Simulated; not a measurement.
A set of 12 reactions (group exchange), with CCSD(T)/CBS values in kJ/mol:

| reaction | ΔE |
| --- | --- |
| `CC(C)[NH][GaH][F]` + `CCCCCS` → `[F][GaH][CH2]S` + `CCCCNC(C)C` | 93.3 |
| `C[N](C)[Ti]([F])([N](C)C)[N](C)C` + `CCCC(N)=O` → `C[N](C)[Ti]([NH2])([F])[N](C)C` + `CCCC(=O)N(C)C` | 0.8 |
| `[OH][SbH][NH][SiH3]` + `C[SiH2]O` → `C[SiH](O)[SiH3]` + `[NH2][SbH][OH]` | 68.7 |
| `BOC(=N)Cl` + `CCO[SiH3]` → `B[SiH2]OCC` + `N=C(O)Cl` | 128.2 |
| `C[SiH2]O[SiH3]` + `[GeH3][SiH2][GeH2][GeH3]` → `[SiH3][GeH2][GeH2][SiH2][GeH3]` + `C[SiH2]O` | 79.7 |
| `OB[SiH]1C[SiH2]1` + `[SbH3]` → `O[BH][SbH2]` + `C1[SiH2][SiH2]1` | -10.8 |
| `C[O][In]([CH3])[SH]` + `CCSC` → `C[O][InH][CH3]` + `CSC(C)S` | 145.9 |
| `[CH3][Al]([NH2])[SH]` + `C=C(F)CF` → `[NH2][Al]([SH])[CH2]F` + `C=C(C)F` | 22.8 |
| `S[SiH2][TeH]` + CH₃SH → `SC[TeH]` + `[SiH3]S` | 99.6 |
| `O[SiH3]` + `[SiH3][SiH]1BC1` → `[SiH3]B1C[SiH]1[SiH3]` + H₂O | 77.0 |
| `C[SiH2]O[SiH3]` + `C=CC(N)=O` → `N[SiH2]O[SiH3]` + `C=CC(C)=O` | -21.1 |
| `[SiH3]O[SiH3]` + `OCS` → `OC([SiH3])S` + `O[SiH3]` | 121.9 |

Calculated with an electronic-structure code (gas phase, PBE0-D4/def2-TZVP geometries, no zero-point term in ΔE). CBS: MP2 limit from def2 TZ/QZ plus the TZ coupled-cluster correction, frozen cores. This one scheme is used for every species. DFT in def2-TZVPP. B3LYP here is the variant with VWN-RPA as its local correlation; programs differ in this. def2 core potentials past Kr. For Ga, Ge, In, Sb, Te, Ti outer-core shells are correlated without core-valence functions, which leaves a few kJ/mol of doubt a bond. Scalar relativity is left out up to krypton. One conformer a species, not always the lowest. Close contacts that the SMILES don't draw, and that count in the energies: S···Ga 2.77 Å in `[F][GaH][CH2]S`.

Problem. Give the mean, mean absolute and largest difference (level minus CCSD(T)/CBS, kJ/mol) for: PBE-D4, r2SCAN-D4, PBE0-D4, ωB97X-V, B2PLYP, r2SCAN, PBE0, B3LYP, HF/def2-TZVPP, SCS-MP2/def2-TZVPP, CCSD/def2-TZVPP, HF/def2-QZVPP, HF/CBS(def2), MP2/CBS(def2). (Best estimate.)

Solution. The calculation gave: 
```json
{"level": "PBE-D4", "mean": "-6.8", "mean absolute": "12.4", "largest": "-22.3"}
{"level": "r2SCAN-D4", "mean": "0.1", "mean absolute": "5.1", "largest": "15.5"}
{"level": "PBE0-D4", "mean": "-3.5", "mean absolute": "8.8", "largest": "16.0"}
{"level": "ωB97X-V", "mean": "0.1", "mean absolute": "3.9", "largest": "10.3"}
{"level": "B2PLYP", "mean": "3.3", "mean absolute": "4.0", "largest": "10.5"}
{"level": "r2SCAN", "mean": "0.3", "mean absolute": "5.2", "largest": "15.6"}
{"level": "PBE0", "mean": "-2.8", "mean absolute": "8.1", "largest": "-17.0"}
{"level": "B3LYP", "mean": "2.4", "mean absolute": "5.8", "largest": "11.2"}
{"level": "HF/def2-TZVPP", "mean": "11.8", "mean absolute": "13.0", "largest": "35.9"}
{"level": "SCS-MP2/def2-TZVPP", "mean": "4.0", "mean absolute": "5.2", "largest": "11.6"}
{"level": "CCSD/def2-TZVPP", "mean": "2.0", "mean absolute": "2.6", "largest": "6.2"}
{"level": "HF/def2-QZVPP", "mean": "12.4", "mean absolute": "13.8", "largest": "39.4"}
{"level": "HF/CBS(def2)", "mean": "12.5", "mean absolute": "13.9", "largest": "39.9"}
{"level": "MP2/CBS(def2)", "mean": "2.3", "mean absolute": "3.3", "largest": "9.3"}
```

The largest T1 diagnostic in the set is 0.022, for `C[N](C)[Ti]([NH2])([F])[N](C)C` (customary mark 0.02).

CCSD(T)/CBS is a level of theory with its own doubt, and the functionals carry their triple-zeta basis error, so these figures describe this set and don't rank the functionals.

Wall times of runs on species here (3 to 29 atoms): PBE-D4/def2-TZVPP single point (45 runs), 0.25 to 8.5 s each on 2 to 11 threads, plus one NVIDIA H100 GPU for 10 of the runs; r2SCAN-D4/def2-TZVPP single point (45 runs), 0.45 to 11 s each on 2 to 11 threads, plus one NVIDIA H100 GPU for 10 of the runs; wB97X-V/def2-TZVPP single point (45 runs), 0.5 to 17 s each on 2 to 11 threads, plus one NVIDIA H100 GPU for 10 of the runs; MP2/def2-QZVPP single point (39 runs), 4.3 to 55 s each on 2 to 11 threads, plus one NVIDIA H100 GPU for 10 of the runs; PBE0-D4/def2-TZVP relaxation (45 runs), 0.8 s to 3.3 min each on 2 to 11 threads, plus one NVIDIA H100 GPU for 10 of the runs; PBE0-D4/def2-TZVP vibrational analysis (33 runs), 0.8 s to 6.1 min each on 2 to 4 threads, plus one NVIDIA H100 GPU for 3 of the runs. They ran on various AMD EPYC, Arm Neoverse and Intel Xeon processors (where recorded). Some hosts and some GPUs were shared, and the program was a development build.
